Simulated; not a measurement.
Reactions of `[NH2][AlH][CH2][SiH3]`.

Gas-phase electronic energies from the program, PBE0-D4/def2-TZVP geometries. CBS: MP2 limit from def2 TZ/QZ plus the TZ coupled-cluster correction, frozen cores. This one scheme is used for every species. Functionals use def2-TZVPP. def2 core potentials past Kr. For Br, Te outer-core shells are correlated without core-valence functions, which leaves a few kJ/mol of doubt a bond. Scalar relativity is left out up to krypton. Each species was taken in one conformer, which may not be the lowest.

```csv
reaction,CCSD(T)/CBS(def2) (kJ/mol)
`[NH2][AlH][CH2][SiH3]` + H₂Te → `[SiH3][CH2][AlH][TeH]` + NH₃,-33
`[NH2][AlH][CH2][SiH3]` + `B[SiH2][SiH3]` → `[AlH2][CH2][SiH3]` + `NB[SiH2][SiH3]`,-45
`[NH2][AlH][CH2][SiH3]` + `OCO` → `OCOC[SiH3]` + `[NH2][AlH2]`,121
`[NH2][AlH][CH2][SiH3]` + `[SiH3]/C=C/Br` → `[NH2][Al]([SiH3])[CH2][SiH3]` + `C=CBr`,?
`[NH2][AlH][CH2][SiH3]` + `CNC` → `C[N](C)[AlH][NH2]` + `C[SiH3]`,-71
```

Problem. Fill in the missing values. (Estimate.)

Solution. The calculation gave: `[NH2][AlH][CH2][SiH3]` + `[SiH3]/C=C/Br` → `[NH2][Al]([SiH3])[CH2][SiH3]` + `C=CBr`: -3.7 kJ/mol.

Largest T1 diagnostic: 0.014, for `B[SiH2][SiH3]`.

Wall times of runs on species here: PBE0-D4/def2-TZVP vibrational analysis (10 runs), 1.5 s to 2.4 min each. They ran on 2 to 4 threads of various AMD EPYC, Arm Neoverse and Intel Xeon processors (where recorded). Some shared hosts; development build.
